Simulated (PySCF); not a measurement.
**Fr: ionisation energy**

Fr [Rn] 7s1 (2S) → Fr⁺ [Rn] (1S), as a difference of total energies. Calculation: PySCF 2.14, in aug-cc-pwCVTZ-X2C; the spin-free X2C one-electron Hamiltonian (Gaussian nucleus). The calculations carry no spin-orbit coupling.

```json
{"method": "UHF", "ionisation energy (eV)": "3.576"}
{"method": "revPBE", "ionisation energy (eV)": "4.053"}
{"method": "TPSS", "ionisation energy (eV)": "3.900"}
```

For comparison: 4.073 eV (measured; NIST Atomic Spectra Database, ionization energies).
